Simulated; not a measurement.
The cluster B8C2. Charge 0, multiplicity 3. Geometry PBE0-D4/def2-SVP, that of the neutral singlet; atoms count from 1.

```xyz
10

B     0.564   -1.911   -0.584
B    -0.505    2.259    0.555
B     0.708    2.314   -0.461
B     1.399    1.095   -1.113
B    -0.848   -1.887    0.605
B     1.085   -0.406   -0.936
B     0.081    0.751   -0.026
B    -1.152   -0.330    0.949
C    -0.188   -2.949   -0.011
C    -1.143    1.064    1.022
```

At PBE0-D4/def2-TZVP a singlet of charge 0 lies 1.68 eV below the triplet at the same geometry. The structure comes from a short search, and lower isomers may exist.

(1) Estimate the Mulliken populations from the PBE0/def2-TZVP orbitals of the program.

(2) Where does the spin sit?

(3) And the Mayer bond orders between bonded heavy atoms (over 0.3)?

Results:

(1) 
```json
{"atom": "B1", "charge (e)": "-0.19", "spin (α − β)": "-0.06"}
{"atom": "B2", "charge (e)": "-0.11", "spin (α − β)": "0.25"}
{"atom": "B3", "charge (e)": "0.01", "spin (α − β)": "0.43"}
{"atom": "B4", "charge (e)": "0.19", "spin (α − β)": "0.31"}
{"atom": "B5", "charge (e)": "-0.09", "spin (α − β)": "-0.03"}
{"atom": "B6", "charge (e)": "-0.09", "spin (α − β)": "0.52"}
{"atom": "B7", "charge (e)": "0.05", "spin (α − β)": "-0.06"}
{"atom": "B8", "charge (e)": "-0.24", "spin (α − β)": "0.30"}
{"atom": "C9", "charge (e)": "0.24", "spin (α − β)": "0.17"}
{"atom": "C10", "charge (e)": "0.23", "spin (α − β)": "0.17"}
```
Mulliken values and Mayer orders depend strongly on the basis.

(2) Summed by element: B 1.66, C 0.34, of 2 unpaired in all. Largest on single atoms: B6 0.52, B3 0.43, B4 0.31.

(3) B1–B5 0.71 (1.85 Å); B1–B6 1.21 (1.63 Å); B1–C9 1.62 (1.40 Å); B2–B3 1.39 (1.58 Å); B2–B7 0.53 (1.72 Å); B2–C10 1.35 (1.43 Å); B3–B4 1.18 (1.55 Å); B3–B7 0.52 (1.74 Å); B4–B6 1.16 (1.54 Å); B4–B7 0.48 (1.74 Å); B5–B8 1.07 (1.62 Å); B5–C9 1.71 (1.39 Å); B6–B7 0.58 (1.78 Å); B7–B8 0.52 (1.91 Å); B7–C10 0.76 (1.64 Å); B8–C10 1.50 (1.40 Å).
